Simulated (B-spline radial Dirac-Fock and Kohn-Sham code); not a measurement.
The N1 (4s) level from Hf to Rn

Level of theory: relaxed Dirac-Fock hole states (ΔSCF) with Breit and QED corrections and a finite nucleus; a radial B-spline solver. Free neutral atoms, energies in eV. No correlation. Relaxation, Breit and QED are contributions to the binding energy. "Screened" places the removed electron in the lowest shell with room, a model of an edge from the Fermi level; tabulated edges (Elam, Ravel and Sieber 2002) are for the standard state, and for monatomic gases they compare with the unscreened value. A dash: no value, or a hole state left out as unreliable.

```csv
Z,element,binding,relaxation,Breit,QED,screened,tabulated edge
72,Hf,548.9,-14.1,-0.82,-0.85,542.2,538
73,Ta,578.6,-14.1,-0.87,-0.91,570.9,563.4
74,W,609.5,-14.2,-0.91,-0.96,600.7,594.1
75,Re,641.4,-14.3,-0.97,-1.03,631.5,625.4
76,Os,674.3,-14.4,-1.02,-1.09,663.3,658.2
77,Ir,708.2,-14.6,-1.08,-1.16,696.1,691.1
78,Pt,739.2,-15.2,-1.15,-1.24,728.9,725.4
79,Au,775.0,-15.4,-1.22,-1.31,766.7,762.1
80,Hg,816.1,-15.2,-1.29,-1.38,811.2,802.2
81,Tl,860.6,-15.3,-1.36,-1.46,854.5,846.2
82,Pb,906.5,-15.3,-1.44,-1.54,899.2,891.8
83,Bi,953.9,-15.3,-1.52,-1.63,945.4,939
84,Po,1002.7,-15.4,-1.61,-1.72,992.9,995
85,At,1053.1,-15.4,-1.70,-1.82,1042.0,1042
86,Rn,1104.9,-15.5,-1.80,-1.92,1101.4,1097
```

Task: With what power of Z do the binding energy and the Breit term grow over this range?

Result: Between the end points the binding energy grows as Z^3.94 and the Breit term as Z^4.42.

Values without a named source are computed, but for edge energies of neutral atoms, which are taken from tables.
